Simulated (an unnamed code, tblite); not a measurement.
Cost and result up the ladder for As(NMe2)3 (C₆H₁₈AsN₃) (28 atoms). Charge 0, multiplicity 1. Geometry: r2SCAN-D4/def2-SVP.

```xyz
28

As    0.709    0.439   -0.683
N     0.928    0.823    1.122
C     1.477    2.119    1.446
C     0.102    0.251    2.160
H     0.699    2.880    1.677
H     2.079    2.500    0.605
H     2.140    2.054    2.331
H    -0.259   -0.740    1.846
H     0.688    0.121    3.091
H    -0.776    0.884    2.410
N     0.615   -1.423   -0.407
C     0.196   -2.189   -1.567
C     1.779   -2.009    0.232
H     1.008   -2.338   -2.313
H    -0.644   -1.688   -2.071
H    -0.141   -3.192   -1.248
H     2.115   -1.374    1.064
H     1.519   -3.004    0.637
H     2.637   -2.153   -0.463
N    -1.090    0.591   -1.114
C    -1.489    1.791   -1.814
C    -2.152   -0.042   -0.368
H    -2.274    1.567   -2.564
H    -0.629    2.224   -2.351
H    -1.898    2.576   -1.139
H    -1.772   -0.949    0.125
H    -2.591    0.623    0.406
H    -2.975   -0.342   -1.047
```

The unnamed code on 6 threads of Intel Xeon on a shared host; xTB runs through tblite. Times are rough, summed over both states, and most runs start from the orbitals of an earlier one. PBE0-D4/def2-TZVP serves as the yardstick here, not as an exact answer. The other state is a triplet.

The xTB rows come from tblite. HOMO above LUMO, or a gap near zero within one spin, warns that the state may not be the lowest or that an electron is smeared out.

Run but left out: PBE-D4/def2-TZVP (triplet: an occupied level 0.01 eV above an empty one).

xTB has no spin-polarisation term.

| level | functions | wall time |
| --- | --- | --- |
| GFN2-xTB | 63 | – |
| GFN1-xTB | 81 | – |
| PBE0-D4/def2-TZVP | 435 | 2.1 min |
| r2SCAN-D4/def2-TZVP | 435 | 2.4 min |

**Question.** Estimate what each level gives for the vertical triplet (eV).

**Answer.** 
```json
{"level": "GFN2-xTB", "vertical triplet (eV)": "5.36", "difference from PBE0-D4/def2-TZVP (eV)": "0.85", "remarks": "–"}
{"level": "GFN1-xTB", "vertical triplet (eV)": "4.52", "difference from PBE0-D4/def2-TZVP (eV)": "0.01", "remarks": "–"}
{"level": "PBE0-D4/def2-TZVP", "vertical triplet (eV)": "4.50", "difference from PBE0-D4/def2-TZVP (eV)": "0.00", "remarks": "–"}
{"level": "r2SCAN-D4/def2-TZVP", "vertical triplet (eV)": "4.31", "difference from PBE0-D4/def2-TZVP (eV)": "-0.19", "remarks": "gap within one spin near zero (triplet)"}
```
